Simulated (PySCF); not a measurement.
A side-by-side comparison of computed properties.

First species: Cu(IH)I, C3H4CuIN2 (singlet state).
SMILES: `[I][Cu]<-[c-]1[nH]cc[nH+]1`

Second species: C5H4ClF3N2.
InChI=1S/C5H4ClF3N2/c1-11-4(6)2-3(10-11)5(7,8)9/h2H,1H3

Levels: CAM-B3LYP/def2-SVPD for HOMO energy, LUMO energy, HOMO–LUMO gap and static isotropic polarisability; TDDFT CAM-B3LYP/def2-SVPD for lowest singlet excitation; TDA CAM-B3LYP/def2-SVPD for lowest triplet excitation (Tamm–Dancoff). Geometries: PBE0-D3(BJ)/def2-SVP. All species are isolated and taken at one optimised geometry (atoms past krypton carry core potentials, spin–orbit coupling is left out). Electronic properties by PySCF.

The conformers computed, where there is a choice (atom-mapped SMILES and torsion angles):
- `[CH3:1][n:2]1[n:3][c:4]([C:5]([F:6])([F:7])[F:8])[cH:9][c:10]1[Cl:11]`: N3–C4–C5–F6 54°

| property | column X | column Y |
| --- | --- | --- |
| HOMO energy | -7.00 eV | -8.94 eV |
| LUMO energy | 0.24 eV | 0.58 eV |
| HOMO–LUMO gap | 7.24 eV | 9.52 eV |
| lowest singlet excitation | 4.64 eV | 6.49 eV |
| lowest triplet excitation (Tamm–Dancoff) | 4.35 eV | 4.46 eV |
| static isotropic polarisability | 111.9 au | 87.3 au |

Problem. Which column belongs to which species?

Solution. Column X is the first species and column Y the second. The first has 11 atoms and 118 electrons, the second 15 and 92.

Problem. How does each property change from the first species to the second?

Solution. HOMO energy -1.94 eV; LUMO energy +0.34 eV; HOMO–LUMO gap +2.28 eV; lowest singlet excitation +1.85 eV; lowest triplet excitation (Tamm–Dancoff) +0.11 eV; static isotropic polarisability -24.6 au.

On the first: No computed singlet falls in the visible range (750 to 380 nm, 1.65 to 3.26 eV); S1 lies 1.38 eV above its blue end. In wavenumbers S1 is 37400 cm⁻¹ (1 eV = 8065.54 cm⁻¹). Atoms past krypton carry effective core potentials; spin–orbit coupling is left out.

On the second: No computed singlet falls in the visible range (750 to 380 nm, 1.65 to 3.26 eV); S1 lies 3.23 eV above its blue end. In wavenumbers S1 is 52400 cm⁻¹ (1 eV = 8065.54 cm⁻¹).

Of two timed runs behind this (TDDFT CAM-B3LYP/def2-SVPD; inputs of 11 to 15 atoms), the shorter took 1.7 min of wall time and the longer 3.5 min, on one thread of Arm Neoverse V1. The hosts were shared with other jobs, which can slow a run.
